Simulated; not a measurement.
Saddle point of C₂H₁₅AlN₂Si₂, closed shell (C₂H₁₂AlNSi₂ ([CH3][Al]([CH3])[N]([SiH3])[SiH3]) + NH₃ → CH₁₁AlN₂Si₂ ([CH3][Al]([NH2])[N]([SiH3])[SiH3]) + CH₄; bonds formed: C2–H7; dative contacts that become bonds: Al1–N8; bonds broken: Al1–C2, H7–N8), PBE0-D4/def2-TZVP structure:

Al1  (-0.387, 0.048, -0.572)
C2  (1.439, 0.400, -1.673)
C3  (-1.511, -1.180, -1.582)
N4  (0.045, -0.240, 1.177)
Si5  (-0.201, 0.954, 2.387)
Si6  (0.694, -1.773, 1.616)
H7  (0.445, 1.393, -1.414)
N8  (-0.678, 1.903, -0.891)
H9  (1.629, -0.655, -1.415)
H10  (2.297, 0.946, -1.274)
H11  (1.461, 0.438, -2.764)
H12  (-1.107, -2.196, -1.582)
H13  (-1.616, -0.875, -2.628)
H14  (-2.517, -1.235, -1.154)
H15  (0.388, 2.267, 1.986)
H16  (-1.644, 1.209, 2.668)
H17  (0.447, 0.529, 3.660)
H18  (-0.211, -2.566, 2.494)
H19  (0.916, -2.553, 0.363)
H20  (2.001, -1.651, 2.320)
H21  (-1.386, 2.229, -1.534)
H22  (-0.504, 2.609, -0.189)
(Å)

Energies are electronic, without zero-point energy. Barriers and step energies count from the start structure reached by relaxing down the imaginary mode; all methods use the PBE0-D4 structures, on which another method's saddle can fall below an end. Program: an electronic-structure code. Basis: def2-TZVPP, with def2-QZVPP for the basis limit. Cores are frozen in the correlated methods. B3LYP uses VWN-RPA correlation. Extrapolation: Hartree–Fock as exp(−7.88 √X), correlation as X^−2.97.

| method | barrier (kcal/mol) | step energy (kcal/mol) |
| --- | --- | --- |
| SPW92 | 24.57 | 5.65 |
| PBE-D4 | 28.57 | 2.34 |
| BLYP-D4 | 30.92 | -0.68 |
| r2SCAN-D4 | ? | 2.20 |
| B97M-V | 34.50 | 1.66 |
| PBE0-D4 | 31.87 | 3.40 |
| B3LYP-D4 | 33.33 | 0.27 |
| r2SCAN0-D4 | 32.88 | 2.94 |
| BHLYP-D4 | 37.39 | 1.02 |
| CAM-B3LYP-D4 | 34.14 | 0.61 |
| wB97X-V | ? | 1.91 |
| wB97M-V | ? | 1.98 |
| B2PLYP | 34.02 | -0.20 |
| PBE-QIDH | 34.17 | 3.31 |
| RPA on PBE | 35.48 | 1.52 |
| HF | 45.05 | -2.05 |
| MP2 | 34.07 | 1.76 |
| CCSD | 37.32 | 1.45 |
| CCSD(T) | 35.65 | 1.93 |

**Question.** Fill in the withheld barriers. (An estimate is asked for; the value comes from the calculation.)

**Answer.** Computed: r2SCAN-D4 30.36; wB97X-V 34.88; wB97M-V 34.73 kcal/mol. Each is the energy of the saddle less that of the start structure, by the same method.

For comparison, the barrier by CCSD(T) at an estimated basis limit (MP2 extrapolated from triple and quadruple zeta, plus CCSD(T) − MP2 in triple zeta) is 35.03 kcal/mol.

The T1 diagnostic stays at or below 0.011.

The step is the kind of exchange with an N–H group that builds nitride films in atomic layer and chemical vapour deposition. Here a small cluster stands in for the surface site.

Labels in which every atom is bracketed show which atoms are joined, not bond orders.

For scale, one of the runs: CCSD(T)/def2-TZVPP, 460 basis functions, launched by `dft run in.yaml --threads 4 --pin off --events-out ev --progress --plain --max-ram 63488MiB --backend cuda --devices 0, --max-vram 37GiB`. The run took 34 s on 4 CPU threads of an AMD EPYC 7R13 and a share of one NVIDIA H100 (shared host), with 1.2 GiB of host memory at its peak.
